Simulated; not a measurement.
Values are calculated unless marked as measured or tabulated.
All-electron atom: Mg V in [He] 2s2 2p4 (the NIST ground configuration). Code: a radial shooting solver on a logarithmic mesh with Libxc functionals. Model: scalar-relativistic Kohn-Sham, r2SCAN, spin-polarised, spherical densities, finite nucleus; open shells are filled with parallel spins first; meta-GGA in the generalised Kohn-Sham scheme; Fermi nuclear charge, rms radius 3.057 fm.

X-ray form factor f0, the Fourier transform of the density (f0(0) = 8):

sin(theta)/lambda (1/angstrom),f0 (electrons)
0.05,7.948
0.1,7.794
0.15,7.548
0.2,7.223
0.25,6.837
0.3,6.407
0.4,5.492
0.5,4.601
0.6,3.817
0.8,2.671
1,2.016
1.25,1.605
1.5,1.394
2,1.129

Run time: the run behind this took 0.1 s (wall time) on one thread (processor not recorded).
